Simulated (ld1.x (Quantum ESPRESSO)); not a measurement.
Building the PAW potential for Co (Z = 27) (PBE, fully relativistic).

```
Element                 : Co (Z = 27)
Generator               : ld1.x (Quantum ESPRESSO) 7.5
Type                    : PAW
Functional              : PBE
Relativity              : fully relativistic
Frozen core             : [Ne] 3s2
Valence charge          : 15
Reference configuration : 3p6 3d7 4s0.5 4p0 (charge +1.5)
Partial waves           : 4s (bound): rcut 2.15, rcutus 2.35 bohr; 4s channel at -0.6 Ry: rcut 2.15, rcutus 2.35 bohr; 3p (bound): rcut 1.35, rcutus 1.55 bohr; 4p (bound, empty): rcut 1.35, rcutus 1.55 bohr; 3d (bound): rcut 1.35, rcutus 1.50 bohr; 3d channel at -0.95 Ry: rcut 1.35, rcutus 1.50 bohr
Local potential         : all-electron potential smoothed inside 1.40 bohr (lloc = -2)
Core correction         : Bessel-smoothed model core inside 1.20 bohr
Augmentation charge     : GAUSS, radius 1.05 bohr
```

Open shells are filled in proportion to 2j + 1 (rel_dist='average').

All-electron outer shells of the reference configuration (PBE, scalar-relativistic, ld1.x):

| shell | level (eV) | outermost node (bohr) | outermost maximum (bohr) |
| --- | --- | --- | --- |
| 3s | -116.19 | 0.31 | 0.66 |
| 3p | -79.44 | 0.28 | 0.68 |
| 3d | -21.86 | – | 0.66 |
| 4s | -16.75 | 0.95 | 2.15 |
| 4p | -10.99 | 1.04 | 2.63 |

Results:

```
Configuration tests : test run stopped at test 5 of 7 (negative rho), 1 before it not solved; not counted: 3p6 3d7 4s2 4p0 (solver errors, printed error -2544 eV)
```

The ghost test of this file was not conclusive.

Generation and tests took about 2.4 s on one core of a shared server CPU.
